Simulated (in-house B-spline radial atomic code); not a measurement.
Ionisation energies along the 20-electron series, configuration [Ar] 3d2, as differences of self-consistent energies. NIST's values go from ground level to ground level; the uncertainty of those that are theory runs from under 0.1 % in few-electron ions to several per cent in heavy many-electron ones. Computed with an all-electron radial atomic-structure program (B-spline basis): non-relativistic Hartree-Fock, average of the configuration, point nuclei.

This level leaves out relativity, spin-orbit splitting included, which matters for heavy ions.

```csv
ion,configuration after,ionisation energy (eV),IE/(q+1)² (eV),-ε less Coulomb ΔSCF (eV),tabulated value (eV),tabulated kind,computed minus tabulated (eV)
Re55+,[Ar] 3d1,5315.0,1.6948,1.9613,5388,tabulated theory,-73
Os56+,[Ar] 3d1,5496.7,1.6918,1.9631,5575,tabulated theory,-78
Ir57+,[Ar] 3d1,5681.5,1.6889,1.9649,5765,tabulated theory,-83
Pt58+,[Ar] 3d1,5869.4,1.6861,1.9666,5959,tabulated theory,-90
Au59+,[Ar] 3d1,6060.2,1.6834,1.9683,6156,tabulated theory,-96
Hg60+,[Ar] 3d1,6254.1,1.6808,1.9699,6356,tabulated theory,-102
Tl61+,[Ar] 3d1,6451.0,1.6782,1.9715,6560,tabulated theory,-109
Pb62+,[Ar] 3d1,6650.9,1.6757,1.973,6767,tabulated theory,-116
Bi63+,[Ar] 3d1,6853.9,1.6733,1.9745,6977,tabulated theory,-123
Po64+,[Ar] 3d1,7059.9,1.671,1.976,7191,tabulated theory,-131
At65+,[Ar] 3d1,7268.9,1.6687,1.9774,7410,tabulated theory,-141
Rn66+,[Ar] 3d1,?,?,?,?,tabulated theory,?
Fr67+,[Ar] 3d1,7695.9,1.6643,1.9801,7850,tabulated theory,-154
Ra68+,[Ar] 3d1,7914.0,1.6623,1.9814,8080,tabulated theory,-166
Ac69+,[Ar] 3d1,8135.1,1.6602,1.9827,8310,tabulated theory,-175
Th70+,[Ar] 3d1,8359.2,1.6583,1.9839,8550,tabulated theory,-191
Pa71+,[Ar] 3d1,8586.4,1.6563,1.9852,8780,tabulated theory,-194
U72+,[Ar] 3d1,8816.6,1.6545,1.9863,9030,tabulated theory,-213
Np73+,[Ar] 3d1,9049.8,1.6526,1.9875,9270,tabulated theory,-220
Pu74+,[Ar] 3d1,?,?,?,?,tabulated theory,?
Am75+,[Ar] 3d1,9525.3,1.6491,1.9897,9770,tabulated theory,-245
Cm76+,[Ar] 3d1,?,?,?,?,tabulated theory,?
Bk77+,[Ar] 3d1,10012.8,1.6458,1.9918,10280,tabulated theory,-267
```

**Question.** Fill in the row of Rn66+.

**Answer.** ionisation energy (eV): 7480.9; IE/(q+1)² (eV): 1.6665; -ε less Coulomb ΔSCF (eV): 1.9788; tabulated value (eV): 7630; computed minus tabulated (eV): -149.

**Question.** Fill in the row of Pu74+.

**Answer.** ionisation energy (eV): 9286.0; IE/(q+1)² (eV): 1.6508; -ε less Coulomb ΔSCF (eV): 1.9886; tabulated value (eV): 9520; computed minus tabulated (eV): -234.

**Question.** Fill in the row of Cm76+.

**Answer.** ionisation energy (eV): 9767.5; IE/(q+1)² (eV): 1.6474; -ε less Coulomb ΔSCF (eV): 1.9908; tabulated value (eV): 10020; computed minus tabulated (eV): -252.

Timing: 46 timed runs behind this needed 0.03 to 0.06 s of wall time each (median 0.05 s), on one thread (processor not recorded).
